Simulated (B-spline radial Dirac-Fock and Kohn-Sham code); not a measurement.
ΔSCF core binding energies without Breit or QED terms, calculated with a radial atomic solver.

A sound run for actinium as Ac²⁺ in the configuration [Rn] 7s1: The ground state converged in 10 iterations, with total energy -25761.70739 Ha, virial ratio 1.83176 and highest orbital energy -16.68 eV. ΔSCF binding energies: K (1s) 107429.5 eV, L3 (2p3/2) 15944.7 eV, M5 (3d5/2) 3248.4 eV.

A second run, with one unsound setting: The ground state converged in 12 iterations, with total energy -32707.13008 Ha, virial ratio 1.23427 and highest orbital energy -11.68 eV. ΔSCF binding energies: K (1s) 37512.6 eV, L3 (2p3/2) 23861.6 eV, M5 (3d5/2) 2605.8 eV.

```
iter   energy (Ha)        error
   1   -30928.63565297  6.61e+01
   2   -31310.41577436  3.70e+01
   3   -32652.69073675  9.22e+00
   4   -32699.81515922  3.16e+00
   5   -32705.39752389  1.19e+00
   6   -32706.90014566  1.68e-01
   7   -32707.11518716  3.70e-02
   8   -32707.13002718  2.01e-03
   9   -32707.13006982  7.39e-04
  12   -32707.13007631  3.38e-07
```

Problem. Which fault fits the second run best?
A. too few iterations
B. box too small
C. speed of light below Z
D. spline order too low

Solution. C. The input had c_factor = 0.3243: c_factor makes c so small that Zα exceeds 1, so any numbers that come out have no meaning.
